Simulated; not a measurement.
Reaction (redistribution): `NC1=C[SiH]1Cl` + `C=C([SiH3])[SeH]` → `NC1=C[SiH]1[SiH3]` + `C=C(Cl)[SeH]`

Calculated with an electronic-structure code (gas phase, PBE0-D4/def2-TZVP geometries, no zero-point term in ΔE). CBS: MP2 limit from def2 TZ/QZ plus the TZ coupled-cluster correction, frozen cores. Functionals use def2-TZVPP. B3LYP here is the variant with VWN-RPA as its local correlation; programs differ in this. For Se outer-core shells are correlated without core-valence functions, which leaves a few kJ/mol of doubt a bond. Scalar relativity is left out up to krypton. One conformer a species, not always the lowest.

Question: Is it downhill or uphill in electronic energy at CCSD(T)/CBS, and by how much? (Estimate.)

Answer: The calculation gave: Uphill: ΔE = +1.79 eV.

Question: What do these levels give: PBE0-D4, B3LYP-D4, ωB97M-V, B2PLYP, PBE, B3LYP, CCSD/def2-TZVPP, CCSD(T)/def2-TZVPP, HF/def2-QZVPP, SCS-MP2/def2-QZVPP, HF/CBS(def2), CCSD/CBS(def2)? (Estimate.)

Answer: The calculation gave: PBE0-D4 1.66, B3LYP-D4 1.74, ωB97M-V 1.82, B2PLYP 1.78, PBE 1.54, B3LYP 1.72, CCSD/def2-TZVPP 1.80, CCSD(T)/def2-TZVPP 1.77, HF/def2-QZVPP 2.00, SCS-MP2/def2-QZVPP 1.86, HF/CBS(def2) 2.00, CCSD/CBS(def2) 1.83 eV.

Largest T1 diagnostic among the species: 0.014.

In def2-TZVPP, CCSD(T) changes the Hartree–Fock value by −0.22 eV (the triples alone add −0.04 eV) and MP2 changes it by −0.13 eV. From PBE to PBE0 (25 % exact exchange), in def2-TZVPP and without D4, ΔE moves by +0.11 eV.

Wall times of runs on species here (7 to 12 atoms): PBE0-D4/def2-TZVPP single point (4 runs), 2.7 to 6 s each on 2 to 4 threads; B97M-V/def2-TZVPP single point, 13 s on 2 threads; PBE0-D4/def2-TZVP relaxation (4 runs), 24 to 40 s each on 2 to 4 threads; PBE0-D4/def2-TZVP vibrational analysis, 2.5 min on 2 threads. They ran on Arm Neoverse V1 or Intel Xeon Platinum 8488C. The hosts were shared with other jobs. The program was a development build.
